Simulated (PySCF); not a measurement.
# Two-component Hartree-Fock for Pa⁴⁷⁺ (protactinium, charge +47)

Start: [Kr] 4d8; 4d3/2 filled at m_j = -3/2, -1/2, +1/2, +3/2; 4d5/2 filled at m_j = -1/2, +1/2, +3/2, +5/2. Calculated with PySCF 2.14 in an even-tempered Gaussian basis (16 s from 6.6 bohr⁻², ratio 2.8; 14 p from 8.5 bohr⁻², ratio 2.8; 9 d from 8.5 bohr⁻², ratio 2.8; 3 f from 36 bohr⁻², ratio 3): generalised Hartree-Fock with the X2C-1e Hamiltonian and a Gaussian nucleus; one run each with spin-orbit coupling (SO) switched off, then screened by Boettger's factors.

```csv
spinor shell,electrons,"ε, spin-free (eV)","ε, screened SO (eV)",weight of nominal j (screened SO),"rms radius, screened SO (bohr)"
1s1/2,2,-115530.8,-115456.4,1.000,0.0155
2s1/2,2,-23504.2,-23479.9,1.000,0.0630
2p1/2,2,-20023.5,-22692.9,1.000,0.0528
2p3/2,4,-20023.5,-19063.5,1.000,0.0622
3s1/2,2,-7622.9,-7614.5,1.000,0.159
3p1/2,2,-6633.6,-7261.2,1.000,0.151
3p3/2,4,-6633.6,-6399.8,1.000,0.169
3d3/2,4,-5749.9,-5853.7,1.000,0.147
3d5/2,6,-5749.9,-5674.6,1.000,0.151
4s1/2,2,-3354.9,-3351.8,1.000,0.330
4p1/2,2,-2991.7,-3196.8,1.000,0.328
4p3/2,4,-2991.7,-2913.6,1.000,0.362
4d3/2,4,-2648.9,-2680.1,0.997,0.344
4d5/2,4,-2648.9,-2625.0,0.998,0.352
```

```json
{"quantity": "E (hartree)", "spin-free": "-25690.18113", "screened SO": "-25769.93383"}
{"quantity": "M_J", "spin-free": "4", "screened SO": "4"}
{"quantity": "⟨J²⟩", "spin-free": "20.001", "screened SO": "20.001"}
{"quantity": "⟨L²⟩", "spin-free": "12.001", "screened SO": "13.430"}
{"quantity": "⟨S²⟩", "spin-free": "2.000", "screened SO": "1.918"}
```

Each row is a mean over spinors that exchange with the open shell spreads, by up to 26.174 eV (4p3/2).

Breit and QED terms are absent; they matter most for the inner s and p1/2 levels.

Densities and radii are taken from the X2C orbitals without a picture-change correction, which distorts them close to the nucleus.

Without spin-orbit coupling the j labels of p, d and f shells carry no meaning; the spin-free column gives the mean over the occupied spinors of each nl shell.

Of two timed runs behind this, the shorter took 6.6 s of wall time and the longer 15 s, on one thread of AMD EPYC 7B13. The hosts were shared, so the times are rough. Work shared with other runs, such as the integrals, isn't counted.
